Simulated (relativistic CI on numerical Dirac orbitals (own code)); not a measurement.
Charge states of radon

Computed by Dirac-Coulomb-Breit CI, KLI orbitals optimised for each configuration, a model potential for QED, valence Slater integrals scaled by 0.9 (own radial code, finite nucleus).

Each species is treated in one configuration, given outside its closed core. Radial values are for the open shell of highest l, unscaled and averaged over j; ζ includes the Breit term. Labels give the leading LS character, summed over repeated terms.

| Ion | Configuration | Its lowest level | LS weight (%) | ζ (cm⁻¹) | ⟨r⟩ (bohr) | ⟨r²⟩ (bohr²) | F² (cm⁻¹) | F⁴ (cm⁻¹) |
| --- | --- | --- | --- | --- | --- | --- | --- | --- |
| Rn | 4f¹⁴5d¹⁰6s²6p⁶ | ¹S0 | 100 |  |  |  |  |  |
| Rn+ | 4f¹⁴5d¹⁰6s²6p⁵ | ²P°3/2 | 100 | 21500 | 2.358 | 6.312 |  |  |
| Rn2+ | 4f¹⁴5d¹⁰6s²6p⁴ | ³P2 | 77 | 23610 | 2.257 | 5.737 | 47630 |  |
| Rn3+ | 4f¹⁴5d¹⁰6s²6p³ | J = 3/2 (mixed) | 44 | 25790 | 2.173 | 5.291 | 49730 |  |
| Rn4+ | 4f¹⁴5d¹⁰6s²6p² | ³P0 | 79 | 28010 | 2.101 | 4.927 | 51610 |  |
| Rn5+ | 4f¹⁴5d¹⁰6s²6p | ²P°1/2 | 100 | 30280 | 2.037 | 4.621 |  |  |
| Rn6+ | 4f¹⁴5d¹⁰6s² | ¹S0 | 100 |  |  |  |  |  |
| Rn7+ | 4f¹⁴5d¹⁰6s | ²S1/2 | 100 |  | 1.653 | 3.033 |  |  |
| Rn8+ | 4f¹⁴5d¹⁰ | ¹S0 | 100 |  |  |  |  |  |
| Rn9+ | 4f¹⁴5d⁹ | ²D5/2 | 100 | 14970 | 1.021 | 1.177 |  |  |
| Rn10+ | 4f¹⁴5d⁸ | ³F4 | 92 | 15620 | 1.004 | 1.137 | 105200 | 71760 |
| Rn11+ | 4f¹⁴5d⁷ | ⁴F9/2 | 70 | 16270 | 0.9884 | 1.1 | 106900 | 73110 |
| Rn12+ | 4f¹⁴5d⁶ | ⁵D4 | 51 | 16930 | 0.9735 | 1.066 | 108600 | 74400 |
| Rn13+ | 4f¹⁴5d⁵ | J = 5/2 (mixed) | 35 | 17600 | 0.9593 | 1.034 | 110300 | 75640 |
| Rn14+ | 4f¹⁴5d⁴ | ³P0 | 54 | 18270 | 0.9457 | 1.004 | 111800 | 76830 |
| Rn15+ | 4f¹⁴5d³ | ⁴F3/2 | 58 | 18960 | 0.9328 | 0.9765 | 113400 | 77990 |
| Rn16+ | 4f¹⁴5d² | ³F2 | 79 | 19640 | 0.9204 | 0.9502 | 114800 | 79100 |
| Rn17+ | 4f¹⁴5d | ²D3/2 | 100 | 20340 | 0.9084 | 0.9253 |  |  |
| Rn18+ | 4f¹⁴ | ¹S0 | 100 |  |  |  |  |  |
| Rn19+ | 4d¹⁰4f¹⁴5s²5p⁵ | ²P°3/2 | 100 | 214600 | 0.792 | 0.7006 |  |  |
| Rn20+ | 4d¹⁰4f¹⁴5s²5p⁴ | ³P2 | 70 | 219600 | 0.7849 | 0.6881 | 135200 |  |
| Rn21+ | 4d¹⁰4f¹⁴5s²5p³ | J = 3/2 (mixed) | 46 | 224600 | 0.778 | 0.6761 | 136300 |  |
| Rn22+ | 4d¹⁰4f¹⁴5s²5p² | ³P0 | 71 | 229700 | 0.7712 | 0.6643 | 137400 |  |
| Rn23+ | 4d¹⁰4f¹⁴5s²5p | ²P°1/2 | 100 | 234800 | 0.7645 | 0.6529 |  |  |

At low charge ζ of a weakly bound d or f electron comes out too small.

Run times: 24 timed runs behind this needed 0.15 to 0.24 s of wall time each (median 0.19 s), on one thread (processor not recorded).
